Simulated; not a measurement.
Program: an electronic-structure code. Geometries: PBE0-D4/def2-TZVP. ΔE: electronic, gas phase. CCSD(T)/CBS adds triple-zeta CCSD(T) − MP2 to the extrapolated MP2 energy (def2 sets, frozen cores). DFT in def2-TZVPP. Each species was taken in one conformer, which may not be the lowest.

Reaction (ligand exchange at the Si–C bond): `O=CNC(F)[SiH3]` + `[NH2][Al]([OH])[F]` → `[NH2][Al]([F])[O][SiH3]` + `O=CNCF`

Task: Is it downhill or uphill in electronic energy at CCSD(T)/CBS, and by how much? (Estimate.)

Result: Computed: Downhill: ΔE = -138.3 kJ/mol.

Task: What do these levels give: r2SCAN-D4, PBE0-D4, B2PLYP, PBE, r2SCAN, MP2/def2-TZVPP, SCS-MP2/def2-TZVPP, HF/def2-QZVPP, MP2/def2-QZVPP, SCS-MP2/def2-QZVPP, HF/CBS(def2), CCSD/CBS(def2)? (Estimate.)

Result: the program gave: r2SCAN-D4 -135.7, PBE0-D4 -130.8, B2PLYP -143.9, PBE -122.2, r2SCAN -136.3, MP2/def2-TZVPP -143.3, SCS-MP2/def2-TZVPP -148.3, HF/def2-QZVPP -173.0, MP2/def2-QZVPP -142.4, SCS-MP2/def2-QZVPP -147.4, HF/CBS(def2) -173.2, CCSD/CBS(def2) -143.0 kJ/mol.

Largest T1 diagnostic among the species: 0.015.

In def2-TZVPP, CCSD(T) changes the Hartree–Fock value by +30.3 kJ/mol (the triples alone add +4.8 kJ/mol) and MP2 changes it by +27.9 kJ/mol. From PBE to PBE0 (25 % exact exchange), in def2-TZVPP and without D4, ΔE moves by −10.5 kJ/mol.

Wall times of runs on species here (7 to 12 atoms): PBE0-D4/def2-TZVPP single point (4 runs), 1.6 to 3.6 s each; CCSD(T)/def2-TZVPP single point (4 runs), 25 s to 5.6 min each. They ran on 2 to 4 threads of various AMD EPYC and Arm Neoverse processors (where recorded). Some hosts were shared with other jobs. The program was a development build.
